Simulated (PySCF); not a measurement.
thallium atom (Tl), doublet (core potentials on Tl).

The PySCF input:
```python
from pyscf import gto, scf, dft

mol = gto.M(
    atom='''
Tl    0.000000    0.000000    0.000000
''',
    basis='def2-sv(p)',
    ecp={'Tl': 'def2-sv(p)'},
    charge=0,
    spin=1,
    verbose=4,
)

mf = dft.UKS(mol)
mf.xc = 'pbe'
mf.kernel()
mf.analyze()
```

Question: What does this run give for the HOMO energy, number of basis functions, <S^2>, total energy?

Answer: 
The HOMO energy comes out as -2.63 eV and the number of basis functions comes out as 26. The <S^2> is 0.751 and the total energy is -172.5300 Eh.

These values belong to the state on which the SCF converged, which isn't shown to be the lowest.
